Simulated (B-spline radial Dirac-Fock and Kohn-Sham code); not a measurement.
## Core and valence levels of Db²⁷⁺

System: dubnium as Db²⁷⁺, [Xe] 4f14 5d10 (predicted ground configuration); nuclear rms radius 5.9599 fm (A = 268).

These are calculated numbers from a radial atomic solver; the model is Dirac-Fock (average of configuration) total-energy differences with a finite nucleus, the Breit interaction including its frequency dependence, and self-energy and vacuum-polarisation corrections. Correlation energy is missing from these numbers. Energies are counted from the vacuum level.

All terms are in eV, carry their sign (relaxation lowers the binding energy) and add up to the binding energy; ⟨r⟩ is the mean radius of the orbital in the initial state.

```tsv
subshell	−ε (Koopmans)	relaxation	Breit	self-energy	vacuum polarisation	binding energy	⟨r⟩ (bohr)
K	162763.2	-106.63	-771.73	-600.33	186.04	161470.5	0.011
L1	32869.2	-58.22	-103.79	-108.62	33.41	32632.0	0.045
L2	31862.3	-65.36	-172.50	-18.22	6.49	31612.7	0.036
L3	24285.6	-55.75	-80.82	-10.05	-0.90	24138.1	0.048
M1	9272.0	-28.65	-22.03	-25.45	8.01	9203.9	0.119
M2	8805.8	-30.66	-36.60	-4.99	1.74	8735.3	0.111
M3	6985.1	-25.63	-16.18	-2.87	-0.28	6940.1	0.133
M4	6271.9	-29.76	-15.34	1.37	-0.32	6227.8	0.114
M5	5939.1	-28.23	-10.30	0.58	-0.29	5900.8	0.120
N1	3106.4	-9.66	-5.74	-7.17	2.28	?	0.256
N2	2885.7	-10.00	-9.53	-1.29	0.49	2865.4	0.252
N3	2371.2	-7.74	-3.70	-0.72	-0.10	2358.9	0.291
N4	2027.8	-8.28	-3.14	0.42	-0.10	2016.7	0.283
N5	1938.7	-7.67	-1.84	0.21	-0.09	1929.3	0.294
N6	1487.0	-8.96	-0.66	0.42	-0.08	1477.7	0.275
N7	1461.7	-8.62	-0.07	0.32	-0.07	1453.3	0.280
O1	1267.6	-1.76	-1.71	-2.13	0.68	1262.7	0.506
O2	1168.5	-1.74	-2.71	-0.36	0.14	1163.9	0.515
O3	1017.4	-1.24	-1.01	-0.20	-0.03	1014.9	0.579
O4	863.4	-1.17	-0.76	0.13	-0.03	861.6	0.604
O5	838.8	-1.03	-0.42	0.07	-0.03	837.4	0.623
```

Question: Which binding energy belongs in the row of N1?

Answer: 3086.1 eV, the sum of the terms in that row (to rounding).

For the deepest level, K (1s), the Breit terms make up -0.478 % of the binding energy, QED -0.257 % and orbital relaxation -0.066 %.

Spin-orbit splittings: 2p 7474.6 eV, 3p 1795.1 eV, 3d 327.0 eV, 4p 506.4 eV, 4d 87.48 eV, 4f 24.46 eV, 5p 148.9 eV, 5d 24.21 eV.

Going to the tabulated ground configuration of the next ion removes an electron from O5 (5d5/2), computed at 837.4 eV. NIST lists 838 ± 4 eV as the ionisation energy of this species (theoretical), +0.65 eV from the computed value, within the stated uncertainty.
